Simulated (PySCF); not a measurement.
Isomers of C4H5F3.

All values: PBE0/pcSseg-1 (PySCF) at GFN2-xTB geometries, gas phase, one conformer each.

**Question.** Rank by the lowest IAO charge on any atom, highest value first.
A. `[CH2:1]=[CH:2][CH2:3][C:4]([F:5])([F:6])[F:7]` with C1–C2–C3–C4 123°
B. `[CH2:1]=[C:2]([F:3])[C@@H:4]([F:5])[CH2:6][F:7]` with C1–C2–C4–F5 -3°, C2–C4–C6–F7 160°
C. `FC(F)(F)C1CC1`
D. `C[C@]1(F)CC1(F)F` (1,1,2-trifluoro-2-methylcyclopropane)

**Answer.** C (-0.288 e), A (-0.312 e), B (-0.372 e), D (-0.441 e).

**Question.** Rank by the highest IAO charge on any atom, highest value first.
A. `[CH2:1]=[C:2]([F:3])[C@@H:4]([F:5])[CH2:6][F:7]` with C1–C2–C4–F5 -3°, C2–C4–C6–F7 160°
B. `[F:1][CH:2]([F:3])[C@@H:4]1[CH2:5][C@@H:6]1[F:7]` with F1–C2–C4–C5 168°
C. `C/C=C\C(F)(F)F`
D. 1,1,2-trifluoro-2-methylcyclopropane, `C[C@]1(F)CC1(F)F`

**Answer.** C (+0.797 e), D (+0.541 e), B (+0.450 e), A (+0.269 e).

**Question.** Rank by HOMO energy, lowest first.
A. `[CH2:1]=[CH:2][CH2:3][C:4]([F:5])([F:6])[F:7]` with C1–C2–C3–C4 123°
B. `C=C(C)C(F)(F)F`
C. `[CH2:1]=[C:2]([F:3])[C@@H:4]([F:5])[CH2:6][F:7]` with C1–C2–C4–F5 -3°, C2–C4–C6–F7 160°
D. `C1CC1C(F)(F)F`
E. `[F:1][CH:2]([F:3])[C@@H:4]1[CH2:5][C@@H:6]1[F:7]` with F1–C2–C4–C5 168°

**Answer.** D (-9.27 eV), E (-8.73 eV), B (-8.29 eV), A (-8.11 eV), C (-7.99 eV).

All values together:

```json
{"SMILES": "C=C(F)[C@@H](F)CF", "μ (D)": "1.56", "HOMO (eV)": "-7.99", "LUMO (eV)": "-0.08", "lowest IAO charge (e)": "-0.372 (C)", "highest IAO charge (e)": "+0.269 (C)", "lowest Hirshfeld charge (e)": "-0.128 (C)", "highest Hirshfeld charge (e)": "+0.081 (C)"}
{"SMILES": "C=C(C)C(F)(F)F", "μ (D)": "2.48", "HOMO (eV)": "-8.29", "LUMO (eV)": "-0.51", "lowest IAO charge (e)": "-0.431 (C)", "highest IAO charge (e)": "+0.799 (C)", "lowest Hirshfeld charge (e)": "-0.120 (C)", "highest Hirshfeld charge (e)": "+0.259 (C)"}
{"SMILES": "FC(F)(F)C1CC1", "μ (D)": "2.60", "HOMO (eV)": "-9.27", "LUMO (eV)": "1.31", "lowest IAO charge (e)": "-0.288 (F)", "highest IAO charge (e)": "+0.807 (C)", "lowest Hirshfeld charge (e)": "-0.106 (F)", "highest Hirshfeld charge (e)": "+0.260 (C)"}
{"SMILES": "C=CCC(F)(F)F", "μ (D)": "2.31", "HOMO (eV)": "-8.11", "LUMO (eV)": "-0.11", "lowest IAO charge (e)": "-0.312 (C)", "highest IAO charge (e)": "+0.812 (C)", "lowest Hirshfeld charge (e)": "-0.102 (F)", "highest Hirshfeld charge (e)": "+0.261 (C)"}
{"SMILES": "C/C=C\\C(F)(F)F", "μ (D)": "2.83", "HOMO (eV)": "-8.24", "LUMO (eV)": "-0.63", "lowest IAO charge (e)": "-0.434 (C)", "highest IAO charge (e)": "+0.797 (C)", "lowest Hirshfeld charge (e)": "-0.116 (C)", "highest Hirshfeld charge (e)": "+0.259 (C)"}
{"SMILES": "C[C@]1(F)CC1(F)F", "μ (D)": "2.43", "HOMO (eV)": "-8.18", "LUMO (eV)": "1.26", "lowest IAO charge (e)": "-0.441 (C)", "highest IAO charge (e)": "+0.541 (C)", "lowest Hirshfeld charge (e)": "-0.122 (C)", "highest Hirshfeld charge (e)": "+0.157 (C)"}
{"SMILES": "FC(F)[C@@H]1C[C@@H]1F", "μ (D)": "2.59", "HOMO (eV)": "-8.73", "LUMO (eV)": "1.15", "lowest IAO charge (e)": "-0.311 (C)", "highest IAO charge (e)": "+0.450 (C)", "lowest Hirshfeld charge (e)": "-0.116 (F)", "highest Hirshfeld charge (e)": "+0.147 (C)"}
```

Conformers: `[CH2:1]=[C:2]([F:3])[C@@H:4]([F:5])[CH2:6][F:7]` with C1–C2–C4–F5 -3°, C2–C4–C6–F7 160°; `[CH2:1]=[CH:2][CH2:3][C:4]([F:5])([F:6])[F:7]` with C1–C2–C3–C4 123°; `[F:1][CH:2]([F:3])[C@@H:4]1[CH2:5][C@@H:6]1[F:7]` with F1–C2–C4–C5 168°.

Time and hardware: 7 timed runs behind this (PBE0/pcSseg-1 NMR shielding; inputs of 12 atoms) took 10 to 38 s of wall time each (median 12 s), on one thread of various AMD EPYC and Arm Neoverse processors (where recorded). Some hosts were shared with other jobs.
